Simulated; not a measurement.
Ideal-gas functions of CH$_{4}$ClFOSi, SMILES `FC(Cl)O[SiH3]` at 400 K and 1 bar, from a frequency run at PBE0-D4/def2-TZVP.

Molar mass 114.58 g/mol, point group C1 (symmetry number 1), electronic degeneracy 1, moments of inertia 99.008, 250.986, 300.45 u Å². Harmonic wavenumbers (cm⁻¹, unscaled): 43, 91, 154, 362, 401, 603, 694, 728, 760, 790, 943, 954, 957, 1071, 1246, 1315, 1380, 2254, 2263, 2276, 3141.

Use S(trans) = R[1.5 ln M + 2.5 ln T − 1.1517]; rotational temperatures θ = 24.2544 K / I; S(rot) = R[ln(√π/σ · √(T³/θAθBθC)) + 1.5]; for each mode x = 1.438777 ν̃/T, S = R[x/(eˣ − 1) − ln(1 − e⁻ˣ)] and H = RT x/(eˣ − 1); 1 cm⁻¹ = 0.0119627 kJ/mol; R = 8.31446 J/(mol·K).

Task: By hand: the entropy, in J/(mol·K).

Result: Translation 174.1. Rotation: θ = 0.245, 0.0966, 0.0807 K, giving 118.0. Vibration, mode by mode: 23.84, 17.64, 13.33, 6.68, 5.95, 3.34, 2.58, 2.34, 2.14, 1.96, 1.27, 1.23, 1.22, 0.87, 0.52, 0.42, 0.35, 0.02, 0.02, 0.02, 0.00, in all 85.7. Electronic 0.0. Sum 377.8 J/(mol·K).

Task: By hand: H − E and G − E in kJ/mol, counted from the electronic energy.

Result: Zero-point energy ½ × 22426 × 0.0119627 = 134.1; thermal vibration 16.9; translation, rotation and pV give 4 RT = 13.3. H − E = 164.3 kJ/mol, and G − E = 164.3 − 400 × 377.8/1000 = 13.2 kJ/mol.

Vibration gives 23 % of the entropy, 41.5 J/(mol·K) of it from the modes under 150 cm⁻¹: soft modes count most, and the harmonic formula is weakest for them. The sum counts one conformer and one mirror image; others add a mixing term.

Wall times of runs on this molecule (9 atoms): PBE0-D4/def2-TZVP relaxation, 33 s; PBE0-D4/def2-TZVP vibrational analysis, 2 min. They ran on 4 threads of AMD EPYC 7B13. The hosts were shared with other jobs. The program was a development build.
